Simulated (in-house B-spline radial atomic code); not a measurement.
**RPA and G0W0 on BLYP: Po⁺**

Configuration [Xe] 4f14 5d10 6s2 6p3, highest spin, mean-field start BLYP. Computed with an all-electron radial atomic-structure program (B-spline basis): all electrons, scalar-relativistic (spin-free one-electron X2C), finite nucleus, each spin shell either full or empty, empty states to l = 9 with an (l + 1/2)⁻⁴ tail; G0W0 by contour deformation at full frequency.

Without the two-electron picture change, the correlation of inner shells comes somewhat too large for so heavy an element.

Spin-orbit coupling, left out, splits p levels strongly here.

Command:
```bash
python run_gw.py task.json out
```
Settings (radii: box in bohr, nucleus in fm):
```
Z                        84
electrons                83
configuration            [Xe] 4f14 5d10 6s2 6p3
hamiltonian              x2c
method                   b88,lyp
lmax                     9
rms_radius               5.5628
spin_polarised           True
box_radius               23.78
intervals                70
```

Time taken, with all properties: 17 s on 1 thread of Arm Neoverse N1, on a shared host.

Energies (hartree):

```
                                     term         value
                         mean-field total  -22198.92515
Hartree-Fock functional on these orbitals  -22191.37977
                      direct second order       -8.4984
                    second-order exchange           2.1
                         SOSEX correction        1.9748
```

(1) What is the RPA correlation energy, and what remains with SOSEX?

Quasi-particle levels (eV):

```csv
level,occupied,mean field,Σx - vxc,Σc,QP weight,G0W0
6p up,yes,-13.499,-4.33,?,?,?
6s down,yes,-23.797,-2.63,-1.77,0.870,-28.194
6p down,no,-11.915,5.52,-2.48,0.905,-8.871
```

G0W0 = mean field + (Σx - vxc) + Σc, with Σc (partial-wave tail included) taken at the quasi-particle energy. Only the outer levels were computed. Levels of low weight are left out.

(2) Where does G0W0 put 6p up?

Results:

(1) RPA gives -7.4431 hartree (-2.44 eV per electron); RPA + SOSEX gives -5.4683, and the second-order doubles -6.3984 hartree (no singles). SOSEX takes back 27 % of the RPA value.

(2) At -18.108 eV, with Σc = -0.28 eV and a quasi-particle weight of 0.893. The tabulated removal energy is 19.3 ± 1.7 eV (NIST, semi-empirical); the calculation leaves out spin-orbit coupling, Breit and QED terms, and what these don't explain is the method's own error.
